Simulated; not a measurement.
The numbers below are computed, except where a source is named.
The mean radii <r> (bohr) of the occupied orbitals of an atom or ion are listed with their occupations. Code: a radial shooting solver on a logarithmic mesh with Libxc functionals. Model: non-relativistic Kohn-Sham, LB94 model potential, spin-polarised, spherical densities, point nucleus.

| orbital | occ. | <r> |
|---|---|---|
| 1s | 2 | 0.01510 |
| 2s | 2 | 0.06298 |
| 2p | 6 | 0.05304 |
| 3s | 2 | 0.1555 |
| 3p | 6 | 0.1471 |
| 3d | 10 | 0.1270 |
| 4s | 2 | 0.3251 |
| 4p | 6 | 0.3226 |
| 4d | 10 | 0.3146 |
| 4f | 14 | 0.2931 |
| 5s | 2 | 0.6059 |
| 5p | 6 | 0.6157 |

Name the element and its charge. Open shells, if any, are filled with parallel spins first.

Answer. Z = 100, fermium, charge +32: Fm32+ in [Xe] 4f14. The 1s radius gives Z: for a bare nucleus <r> = 1.5/Z, 0.015 bohr for Z = 100, and screening makes it slightly larger (0.01510 here). The occupations add up to 68, and the charge is Z minus that.

Cost: the calculation behind this needed 0.21 s of wall time on one thread (processor not recorded).
